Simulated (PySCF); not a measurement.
Compound: C₄H₆BrFO.
SMILES: `F[C@@]1(Br)CCOC1`

The closed-shell ground state was solved at several levels (PySCF, density fitting, gas phase). One conformer (not necessarily the lowest) at the GFN2-xTB geometry, without solvent, vibrations or thermal averaging. The calculation is non-relativistic and has no spin–orbit coupling, an omission that weighs most on bromine.

```json
{"level": "PBE0/pcSseg-1", "basis functions": "173", "total energy (Eh)": "-2904.2768", "HOMO (eV)": "-7.74", "LUMO (eV)": "-0.49", "gap (eV)": "7.25", "dipole (D)": "1.67"}
{"level": "CAM-B3LYP/def2-SVPD", "basis functions": "215", "total energy (Eh)": "-2904.7004", "HOMO (eV)": "-9.24", "LUMO (eV)": "0.32", "gap (eV)": "9.56", "dipole (D)": "1.70"}
```

(1) Estimate the row for B3LYP/pcJ-1 (pcSseg-1 on Br), a basis of 263 functions; the other rows only guide the guess.

(2) Over all these levels, which gives the widest orbital gap and which the narrowest?

(3) How far do the dipole and the HOMO energy spread over the levels?

## Answers

(1) Total energy -2905.0075 Eh, HOMO -7.45 eV, LUMO -0.70 eV, gap 6.75 eV, dipole 1.61 D.

(2) CAM-B3LYP/def2-SVPD (range-separated hybrid) has the widest, 9.56 eV, and B3LYP/pcJ-1 (pcSseg-1 on Br) (global hybrid, 20 % exact exchange) the narrowest, 6.75 eV. Functional and basis both differ between the two, so the spread mixes both effects.

(3) The dipole runs from 1.61 to 1.70 D (mean 1.66 D) and the HOMO from -9.24 to -7.45 eV.

Cost: 3 timed runs behind this (inputs of 13 atoms) needed 44 s to 2 min of wall time each, on one thread of Arm Neoverse N1. For example: PBE0/pcSseg-1 NMR shielding, 44 s; TDDFT CAM-B3LYP/def2-SVPD, 93 s. The times give a sense of scale, and aren't a controlled comparison. The hosts were shared with other jobs, which can slow a run.
